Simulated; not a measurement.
Program: an electronic-structure code.

The input (input.yaml):

```yaml
crystal:
  periodic: [false, false, false]
  atoms:
    - { symbol: Ga, position_ang: [-0.004643, -0.037242, -0.079702] }
    - { symbol: H, position_ang: [0.410252, -0.742023, 1.331292] }
    - { symbol: Cl, position_ang: [1.781103, 0.410345, -1.289899] }
    - { symbol: "N", position_ang: [-1.695394, 0.310193, -0.664333] }
    - { symbol: H, position_ang: [-2.492735, -0.020774, -0.082541] }
    - { symbol: H, position_ang: [-1.995747, 0.742449, -1.515382] }
basis:
  gaussian: { orbitals: def2-SVP }
hamiltonian:
  xc: b3lyp
  dispersion: d4
md:
  timestep: 0.5
  n_steps: 25
  ensemble: nve
  temperature: 2000.0
  initial_velocities: maxwell_boltzmann
  seed: 504358
  friction: 0.01
```

Run as:

```bash
$ dft run input.yaml --threads 1 --pin off --max-ram 2048MiB --backend cpu --events-out ev --progress --plain --runs-dir out
```

**Question.** What does the program answer?

**Answer.** The program refused the input.

```
Error: invalid value for `md.friction`: only applies to ensemble: nvt_langevin or npt_langevin — drop it or switch ensemble
```

Run time: the B3LYP-D4/def2-SVP dynamics run behind this (6 atoms in its input) lasted 0.02 s of wall time on one thread of Arm Neoverse V2. The host was shared with other jobs. The program was a development build.
